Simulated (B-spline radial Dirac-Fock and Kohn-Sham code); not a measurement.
**Photoemission from Po at 2240 eV, detector at θ = 30°, φ = 0°**

System: neutral polonium, configuration 1s2 2s2 2p6 3s2 3p6 3d10 4s2 4p6 4d10 4f14 5s2 5p6 5d10 6s2 6p4. The computed values come from a B-spline atomic structure program: Dirac-Hartree-Slater photoionisation with a Latter tail; cross sections with all multipoles, angular parameters from the dipole term and its interference with E2. Thresholds are tabulated edges, those marked * orbital energies of the model. For linearly polarised light dσ/dΩ = σ/(4π) [1 + β P₂(cos θ) + (δ + γ cos²θ) sin θ cos φ], with θ from the polarisation vector and φ the angle between the beam and the projection of the electron momentum on the plane normal to the polarisation. The dipole factor is 1 + βP₂ and the non-dipole term is the rest of the bracket. Open shells are filled statistically over j.

Input of the calculation (task.json; shells as n, l, electrons):

```json
{"items": [{
  "Z": 84,
  "q": 0,
  "cfg": [[1, 0, 2], [2, 0, 2], [2, 1, 6], [3, 0, 2], [3, 1, 6], [3, 2, 10], [4, 0, 2], [4, 1, 6], [4, 2, 10], [4, 3, 14], [5, 0, 2], [5, 1, 6], [5, 2, 10], [6, 0, 2], [6, 1, 4]],
  "A": 209,
  "rrms": 5.5628,
  "do": "xps",
  "hv": [52.1, 54.6, 60.6, 73.0, 80, 200, 291.0, 300, 318.0, 369.0, 415.0, 486.0, 600, 647.0, 700.0, 791.0, 1000, 1130.0, 1360.0, 1400.0, 2170.0, 2240.0, 2450.0, 2460.0, 3690.0, 4000, 4260.0, 6180.0, 9251.7, 12000],
  "edges": {"K": 93105.0, "L1": 16939.0, "L2": 16244.0, "L3": 13814.0, "M1": 4149.0, "M2": 3854.0, "M3": 3302.0, "M4": 2798.0, "M5": 2683.0, "N1": 995.0, "N2": 851.0, "N3": 705.0, "N4": 500.0, "N5": 473.0, "N6": 184.0, "N7": 184.0, "O1": 177.0, "O2": 132.0, "O3": 104.0}
}]}
```

Run with: `python xray2_run.py task.json out`

```
subshell  threshold (eV)  σ (kb)     β      γ       δ  dipole factor  non-dipole term  dσ/dΩ (kb/sr)
      4s           995.0    16.4  1.82   0.67   0.000          2.137           +0.251           3.11
   4p1/2           851.0    19.1  1.53   0.41   0.006          1.958           +0.158           3.22
   4p3/2           705.0    49.6  1.51   0.19   0.003          1.941           +0.074           7.95
   4d3/2           500.0    63.6  1.24  -0.06   0.014          1.776           -0.014           8.92
   4d5/2           473.0    90.5  1.31  -0.05   0.013          1.820           -0.012           13.0
   4f5/2           184.0    45.3  1.07   0.36   0.107          1.668           +0.189           6.69
   4f7/2           184.0    57.4  1.06   0.38   0.108          1.661           +0.195           8.47
      5s           177.0    4.20  1.85   0.43  -0.001          2.154           +0.161          0.774
   5p1/2           132.0    4.45  1.67   0.21  -0.006          2.046           +0.075          0.752
   5p3/2           104.0    10.4  1.63   0.08  -0.003          2.016           +0.028           1.70
   5d3/2          41.47*    8.79  1.36  -0.03   0.016          1.848           -0.002           1.29
   5d5/2          37.74*    12.2  1.39  -0.01   0.015          1.870           +0.004           1.82
      6s          19.81*   0.639  1.85   0.39  -0.001          2.157           +0.147          0.117
   6p1/2           9.81*   0.319  1.69   0.18  -0.007          2.056           +0.065         0.0538
   6p3/2           7.07*   0.619  1.64   0.06  -0.003          2.025           +0.023          0.101
```
